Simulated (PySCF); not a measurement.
PySCF input for In(OH)3(OH2) (H5InO4), SMILES O.[OH][In]([OH])[OH] (of its parts, which are bonded in the computed structure), neutral, multiplicity 1, PBE-D3(BJ)/def2-SVP. Coordinates come from a PBE-D3(BJ)/def2-SVP optimisation. The structure was generated by enumeration; whether it is a known compound was not checked. The def2 effective core potentials stand for the cores of In; spin–orbit coupling is left out. The values are those of a single conformer.

```python
import numpy as np
from pyscf import gto, scf, dft, df
from pyscf.hessian import thermo

mol = gto.M(
    atom='''
    In    0.20009714   -0.10345728   -0.08571516
    O     0.98450761    1.66167950   -0.69820796
    H     1.94412413    1.66548423   -0.51523763
    O     1.26485138   -1.55249458    0.83316161
    H     0.68976287   -2.33914703    0.91134895
    O    -1.67181815   -0.47466873   -0.92678962
    H    -1.72415953   -0.10015173   -1.82699929
    O    -1.48878244    0.81091669    1.28841174
    H    -2.01649454    0.50009198    0.47925632
    H    -1.40805984    1.77966628    1.17906868
    ''',
    basis='def2-SVP',
    ecp={'In': 'def2-svp'},
    charge=0,
    spin=0,
    max_memory=1600,
    verbose=3,
)
mf = dft.RKS(mol, xc='pbe').density_fit(auxbasis='def2-universal-jkfit')
mf.disp = 'd3bj'
mf.grids.level = 3
mf.conv_tol = 1e-11
mf.max_cycle = 100
mf.kernel()

# [left out here: the lines that compute and print the analytic Hessian (its translational invariance restored by hand, since the grid's response is missing), thermochemistry and intensities]
```

Output:

```
converged SCF energy = -493.53954363508

WARN: DFTD3 does not support analytical Hessian, using finite difference


WARN: Mole.unit (angstrom) is changed to Bohr

Mode                                 0                   1                   2
Irrep
Freq [cm^-1]                       65.0974            101.9672            111.7328
Reduced mass [au]                   5.4146              5.7388              6.6333
Force const [Dyne/A]                0.0135              0.0352              0.0488
Char temp [K]                      93.6606            146.7081            160.7586
Normal mode                   x     y     z       x     y     z       x     y     z
       0  In                -0.00 -0.02  0.00   -0.01 -0.03 -0.01    0.03 -0.00 -0.00
       1   O                -0.08  0.05  0.10   -0.03 -0.01  0.02   -0.14  0.06 -0.04
       2   H                -0.07  0.08  0.06   -0.04  0.03  0.08   -0.14  0.17 -0.08
       3   O                 0.04 -0.02 -0.05    0.08  0.10  0.08   -0.11 -0.06  0.07
       4   H                 0.07 -0.05 -0.10    0.14  0.07  0.17   -0.16 -0.03 -0.03
       5   O                 0.00 -0.04  0.01   -0.01  0.12 -0.06    0.03  0.03 -0.02
       6   H                 0.02 -0.11 -0.02    0.05  0.17 -0.04    0.02  0.10  0.01
       7   O                 0.04  0.14 -0.06    0.04 -0.00  0.04    0.05 -0.02  0.03
       8   H                 0.02  0.11 -0.03    0.01  0.09  0.03    0.04 -0.00  0.02
       9   H                 0.16  0.12 -0.19    0.14 -0.01  0.07    0.07 -0.02  0.01
Mode                                 3                   4                   5
Irrep
Freq [cm^-1]                      119.1536            188.5422            220.9049
Reduced mass [au]                   8.8521              1.1110              1.2856
Force const [Dyne/A]                0.0740              0.0233              0.0370
Char temp [K]                     171.4355            271.2703            317.8329
Normal mode                   x     y     z       x     y     z       x     y     z
       0  In                -0.00  0.00 -0.04   -0.01  0.00  0.01   -0.01  0.00  0.00
       1   O                 0.05  0.03  0.10    0.01 -0.00  0.00    0.02 -0.03 -0.07
       2   H                 0.05 -0.02  0.14    0.08 -0.17 -0.37   -0.13  0.28  0.72
       3   O                -0.07  0.04  0.09   -0.01  0.03  0.05   -0.00  0.00 -0.00
       4   H                -0.05  0.02  0.02    0.30 -0.27 -0.74    0.11 -0.12 -0.33
       5   O                -0.02 -0.08  0.05    0.00 -0.01 -0.03    0.04 -0.03 -0.03
       6   H                -0.09 -0.14  0.03    0.01  0.09  0.01    0.04  0.04  0.00
       7   O                 0.05 -0.01  0.05    0.03 -0.00 -0.00   -0.01  0.04  0.06
       8   H                -0.01 -0.02  0.10    0.00 -0.01  0.02   -0.02  0.00  0.10
       9   H                 0.03 -0.01  0.03   -0.02  0.00  0.03    0.01  0.03 -0.03
Mode                                 6                   7                   8
Irrep
Freq [cm^-1]                      245.7370            273.6954            320.0629
Reduced mass [au]                   4.8607              4.2289              1.1224
Force const [Dyne/A]                0.1729              0.1866              0.0677
Char temp [K]                     353.5609            393.7867            460.4992
Normal mode                   x     y     z       x     y     z       x     y     z
       0  In                 0.03 -0.01 -0.02   -0.01  0.01  0.02   -0.00 -0.00 -0.00
       1   O                -0.01  0.01  0.01    0.00 -0.00 -0.01   -0.01  0.00 -0.01
       2   H                -0.03  0.08  0.14   -0.05  0.11  0.28   -0.00  0.00 -0.04
       3   O                 0.01  0.00  0.04   -0.00  0.01  0.01   -0.00 -0.01  0.01
       4   H                 0.10 -0.09 -0.20    0.03 -0.02 -0.06    0.02 -0.03 -0.10
       5   O                -0.08  0.08  0.11   -0.06  0.03  0.02    0.03  0.06  0.02
       6   H                -0.15  0.03  0.09   -0.07 -0.16 -0.05    0.21 -0.77 -0.33
       7   O                -0.12  0.00 -0.04    0.12 -0.09 -0.13   -0.03 -0.01  0.03
       8   H                -0.01 -0.06 -0.10    0.08 -0.04 -0.15   -0.05  0.24 -0.03
       9   H                -0.15 -0.00 -0.08    0.14 -0.09 -0.05    0.11  0.00  0.24
Mode                                 9                  10                  11
Irrep
Freq [cm^-1]                      493.7666            521.5529            559.3344
Reduced mass [au]                   1.1431              6.2931              7.7815
Force const [Dyne/A]                0.1642              1.0086              1.4344
Char temp [K]                     710.4202            750.3984            804.7577
Normal mode                   x     y     z       x     y     z       x     y     z
       0  In                -0.01  0.00 -0.00   -0.01 -0.00 -0.01   -0.03 -0.01 -0.01
       1   O                 0.00 -0.01  0.00   -0.03 -0.06  0.03    0.06  0.14 -0.05
       2   H                 0.02 -0.04 -0.08   -0.03 -0.03  0.02    0.06  0.06 -0.01
       3   O                -0.01  0.02 -0.01   -0.04  0.06 -0.04    0.07 -0.10  0.06
       4   H                 0.00  0.01 -0.00   -0.01  0.04 -0.01    0.02 -0.07  0.05
       5   O                 0.05  0.05  0.01    0.17  0.04  0.10    0.07  0.02  0.04
       6   H                -0.03 -0.18 -0.07    0.05  0.12  0.15    0.02  0.03  0.04
       7   O                -0.01 -0.02  0.04    0.02 -0.01 -0.05    0.02  0.00 -0.02
       8   H                -0.03 -0.37  0.18    0.04  0.00 -0.06   -0.03 -0.09  0.05
       9   H                 0.20 -0.12 -0.77   -0.18  0.03  0.15   -0.22  0.02 -0.01
Mode                                12                  13                  14
Irrep
Freq [cm^-1]                      569.2964            594.2038            759.3063
Reduced mass [au]                   1.4403              5.1840              1.0874
Force const [Dyne/A]                0.2750              1.0784              0.3694
Char temp [K]                     819.0907            854.9270           1092.4727
Normal mode                   x     y     z       x     y     z       x     y     z
       0  In                 0.01  0.01 -0.00    0.01 -0.03  0.02    0.00 -0.00  0.00
       1   O                -0.04 -0.08  0.03    0.05  0.11 -0.03    0.00 -0.00 -0.00
       2   H                -0.04 -0.01  0.03    0.04  0.05 -0.00    0.01  0.06 -0.04
       3   O                 0.03 -0.03  0.02   -0.08  0.11 -0.07   -0.00 -0.00 -0.00
       4   H                 0.02 -0.03  0.04   -0.00  0.07 -0.01    0.08 -0.06  0.05
       5   O                -0.03  0.02 -0.03   -0.02  0.01 -0.02    0.05  0.01 -0.04
       6   H                 0.05 -0.18 -0.12    0.04 -0.09 -0.06   -0.92 -0.17 -0.05
       7   O                 0.06  0.03  0.00    0.02  0.01  0.00   -0.00  0.01  0.01
       8   H                -0.06 -0.26  0.20   -0.02 -0.11  0.08    0.04  0.02 -0.03
       9   H                -0.71  0.09 -0.02   -0.33  0.04  0.01   -0.02  0.02  0.10
Mode                                15                  16                  17
Irrep
Freq [cm^-1]                      819.3495            849.5244            985.1984
Reduced mass [au]                   1.0725              1.0760              1.0653
Force const [Dyne/A]                0.4242              0.4575              0.6092
Char temp [K]                    1178.8614           1222.2765           1417.4811
Normal mode                   x     y     z       x     y     z       x     y     z
       0  In                -0.00  0.00 -0.00   -0.00 -0.01  0.00    0.01  0.00  0.00
       1   O                 0.04 -0.04  0.02    0.01 -0.01  0.01   -0.00 -0.00 -0.00
       2   H                 0.08  0.86 -0.33    0.02  0.22 -0.09   -0.01 -0.05  0.02
       3   O                -0.01  0.00 -0.01    0.05  0.01  0.01   -0.01  0.00 -0.00
       4   H                 0.18 -0.12  0.11   -0.67  0.48 -0.42    0.04 -0.03  0.03
       5   O                -0.01 -0.01  0.01    0.00  0.00 -0.00    0.00  0.01  0.01
       6   H                 0.09  0.02  0.01   -0.09 -0.00 -0.00   -0.06  0.06  0.04
       7   O                -0.00 -0.00 -0.00    0.00  0.00 -0.00    0.00 -0.02 -0.05
       8   H                -0.03  0.01  0.02   -0.06  0.00  0.04   -0.79  0.17  0.51
       9   H                 0.02 -0.00 -0.00   -0.02  0.00  0.00    0.11 -0.01  0.06
Mode                                18                  19                  20
Irrep
Freq [cm^-1]                     1590.7298           3053.1968           3700.9510
Reduced mass [au]                   1.0656              1.0657              1.0668
Force const [Dyne/A]                1.5887              5.8535              8.6089
Char temp [K]                    2288.7060           4392.8704           5324.8445
Normal mode                   x     y     z       x     y     z       x     y     z
       0  In                -0.00 -0.00 -0.00   -0.00  0.00  0.00   -0.00  0.00 -0.00
       1   O                -0.00  0.00 -0.00   -0.00 -0.00 -0.00   -0.00  0.00 -0.00
       2   H                -0.00  0.00  0.00    0.00 -0.00 -0.00    0.04  0.00  0.01
       3   O                 0.00  0.00  0.00   -0.00 -0.00 -0.00   -0.03 -0.05  0.01
       4   H                -0.00  0.00 -0.00    0.00 -0.00  0.00    0.55  0.78 -0.08
       5   O                -0.00  0.01 -0.00   -0.00  0.00  0.00   -0.00 -0.00  0.00
       6   H                 0.04 -0.04 -0.02   -0.01  0.00  0.01   -0.00  0.01 -0.01
       7   O                -0.02  0.04 -0.03   -0.03 -0.02 -0.05   -0.00 -0.01  0.00
       8   H                 0.07 -0.75  0.21    0.58  0.28  0.72    0.00 -0.00  0.01
       9   H                 0.34  0.03  0.46   -0.01 -0.07 -0.01    0.01  0.12 -0.01
Mode                                21                  22                  23
Irrep
Freq [cm^-1]                     3704.1881           3708.1419           3717.6318
Reduced mass [au]                   1.0662              1.0669              1.0669
Force const [Dyne/A]                8.6192              8.6435              8.6878
Char temp [K]                    5329.5020           5335.1906           5348.8444
Normal mode                   x     y     z       x     y     z       x     y     z
       0  In                 0.00 -0.00 -0.00    0.00 -0.00  0.00   -0.00 -0.00  0.00
       1   O                 0.00 -0.00  0.00    0.06  0.00  0.01   -0.00 -0.00 -0.00
       2   H                -0.06 -0.00 -0.01   -0.95 -0.02 -0.17    0.02 -0.00  0.00
       3   O                 0.00  0.01 -0.00   -0.00 -0.00  0.00    0.00  0.00 -0.00
       4   H                -0.07 -0.10  0.01    0.03  0.04 -0.00   -0.01 -0.02  0.00
       5   O                -0.00  0.00 -0.00   -0.00 -0.00  0.00    0.00 -0.02  0.06
       6   H                 0.00 -0.03  0.07   -0.00  0.01 -0.02   -0.06  0.36 -0.89
       7   O                -0.01 -0.06  0.00    0.00  0.00 -0.00   -0.00 -0.00 -0.00
       8   H                 0.03 -0.01  0.05   -0.00  0.00 -0.00    0.01 -0.00  0.01
       9   H                 0.08  0.94 -0.08   -0.00 -0.05  0.00    0.01  0.07 -0.01
temperature 298.1500 [K]
pressure 101325.00 [Pa]
Rotational constants [GHz] 2.99511 2.43897 1.98905
Symmetry number 1
Zero-point energy (ZPE) 0.06213 [Eh]   163130.353 [J/mol]
                           tot       elec      trans        rot        vib
Entropy [J/mol/K]       399.213      0.000    173.775    115.037    110.401
Cv [J/mol/K]            128.166      0.000     12.472     12.472    103.223
Cp [J/mol/K]            136.481      0.000     20.786     12.472    103.223
Internal energy [J/mol]                      3718.434   3718.434 180534.759
Internal energy [Eh]   -493.46795  -493.53954
Enthalpy [J/mol]                             6197.391   3718.434 180534.759
Enthalpy [Eh]          -493.46700
Gibbs free energy [J/mol]                  -45613.621 -30579.710 147618.695
Gibbs free energy [Eh] -493.51234
mode   freq/cm-1   IR/(km/mol)
   1       65.10        13.042
   2      101.97         8.027
   3      111.73        18.570
   4      119.15        16.001
   5      188.54        80.532
   6      220.90        30.262
   7      245.74        77.504
   8      273.70         6.694
   9      320.06        30.488
  10      493.77       156.949
  11      521.55        22.115
  12      559.33        94.889
  13      569.30        47.550
  14      594.20        89.668
  15      759.31        49.489
  16      819.35        54.226
  17      849.52       100.025
  18      985.20       261.547
  19     1590.73        35.761
  20     3053.20       348.744
  21     3700.95        57.252
  22     3704.19        58.494
  23     3708.14        36.605
  24     3717.63        35.311
max |gradient| / (hartree/bohr): 0.00011846080047551148
APT charges: [ 1.478  -0.6824  0.2056 -0.6757  0.2095 -0.7515  0.2053 -0.6521  0.3934
  0.27  ]
```

The run converged.

Cost: around 2.6 core-minutes (rough).
